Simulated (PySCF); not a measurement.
Compound: C₈H₁₁N.
Bonds: C1–C2, C2–C3, C3–C4 (aromatic), C4–C5 (aromatic), C5–C6 (aromatic), C6–C7 (aromatic), C7–C8 (aromatic), C8–N9, C3–C8 (aromatic). Hydrogens: H10, H11, H12 on C1; H13, H14 on C2; H15 on C4; H16 on C5; H17 on C6; H18 on C7; H19, H20 on N9.

The same species was optimised twice, with GFN2-xTB and with PBE0-D3(BJ)/def2-SVP (PySCF), and the same property calculations (PySCF, gas phase) were run on both structures.

| coordinate | GFN2-xTB | PBE0-D3(BJ)/def2-SVP | change |
| --- | --- | --- | --- |
| C3–C8 (Å) | 1.403 | 1.414 | +0.011 |
| C3–C4 (Å) | 1.386 | 1.396 | +0.010 |
| C6–C7 (Å) | 1.380 | 1.390 | +0.010 |
| C5–C6 (Å) | 1.384 | 1.393 | +0.009 |
| C4–C5 (Å) | 1.384 | 1.394 | +0.010 |
| C7–C8 (Å) | 1.395 | 1.404 | +0.009 |
| C1–C2 (Å) | 1.531 | 1.529 | -0.002 |
| C2–C3 (Å) | 1.506 | 1.505 | -0.001 |
| C8–N9 (Å) | 1.385 | 1.385 | 0.000 |
| C1–C2–C3 (°) | 111.4 | 113.5 | +2.1 |
| C2–C3–C4 (°) | 119.7 | 120.9 | +1.2 |
| C2–C3–C8 (°) | 121.4 | 120.5 | -0.9 |
| C7–C8–N9 (°) | 119.3 | 120.1 | +0.8 |
| C3–C8–N9 (°) | 121.4 | 120.7 | -0.7 |
| C4–C5–C6 (°) | 119.3 | 118.8 | -0.5 |
| C5–C6–C7 (°) | 119.9 | 120.3 | +0.4 |
| C3–C4–C5 (°) | 121.8 | 122.2 | +0.4 |
| C1–C2–C3–C4 (°) | -94 | -98 | -4 |

Rotational constants: A = 2627, B = 1452, C = 1013 MHz (GFN2-xTB) against A = 2652, B = 1421, C = 999.2 MHz (PBE0-D3(BJ)/def2-SVP). Point groups within 0.08 Å: C1 and C1.

On the GFN2-xTB structure: HOMO (eV) -5.81 [PBE0/pcSseg-1]; LUMO (eV) 0.11 [PBE0/pcSseg-1]; dipole (D) 1.81 [PBE0/pcSseg-1]; GIAO shielding of C1 (ppm) 169.2 [PBE0/pcSseg-1]; GIAO shielding of C2 (ppm) 157.5 [PBE0/pcSseg-1]; GIAO shielding of C3 (ppm) 56.0 [PBE0/pcSseg-1]; GIAO shielding of C4 (ppm) 51.4 [PBE0/pcSseg-1]; GIAO shielding of C5 (ppm) 64.0 [PBE0/pcSseg-1]; GIAO shielding of C6 (ppm) 54.0 [PBE0/pcSseg-1]; GIAO shielding of C7 (ppm) 68.6 [PBE0/pcSseg-1]; GIAO shielding of C8 (ppm) 37.9 [PBE0/pcSseg-1].

What do these properties become on the PBE0-D3(BJ)/def2-SVP structure?

```
                                    property          level  on GFN2-xTB  on PBE0-D3(BJ)/def2-SVP  change
                                   HOMO (eV)  PBE0/pcSseg-1        -5.81                    -5.81    0.00
                                   LUMO (eV)  PBE0/pcSseg-1         0.11                     0.05   -0.06
                                  dipole (D)  PBE0/pcSseg-1         1.81                     1.85   +0.04
energy, GFN2-xTB geometry as zero (kcal/mol)  PBE0/pcSseg-1          0.0                     -0.5    -0.5
                  GIAO shielding of C1 (ppm)  PBE0/pcSseg-1        169.2                    168.3    -0.9
                  GIAO shielding of C2 (ppm)  PBE0/pcSseg-1        157.5                    156.5    -1.0
                  GIAO shielding of C3 (ppm)  PBE0/pcSseg-1         56.0                     54.6    -1.4
                  GIAO shielding of C4 (ppm)  PBE0/pcSseg-1         51.4                     49.0    -2.4
                  GIAO shielding of C5 (ppm)  PBE0/pcSseg-1         64.0                     62.0    -2.0
                  GIAO shielding of C6 (ppm)  PBE0/pcSseg-1         54.0                     51.1    -2.9
                  GIAO shielding of C7 (ppm)  PBE0/pcSseg-1         68.6                     67.0    -1.6
                  GIAO shielding of C8 (ppm)  PBE0/pcSseg-1         37.9                     35.3    -2.6
```

The heavy atoms differ by 0.037 Å rms after alignment. Among bonds between heavy atoms C3–C4, C3–C8, C4–C5 and C6–C7 change most and about equally (+0.010 to +0.011 Å). Changes are differences of the printed values. Neither structure is proved a minimum here.

Conformer computed: `[CH3:1][CH2:2][c:3]1[cH:4][cH:5][cH:6][cH:7][c:8]1[NH2:9]`: C1–C2–C3–C4 -98°, H–N9–C8–C7 18°, H–N9–C8–C7 155°.

Wall time of the runs with 20 atoms in the input: PBE0/pcSseg-1 NMR shielding (2 runs), 42 to 57 s each; PBE0-D3(BJ)/def2-SVP geometry optimisation, 2.4 min. They ran on one thread (processor not recorded). This isn't a like-for-like benchmark.
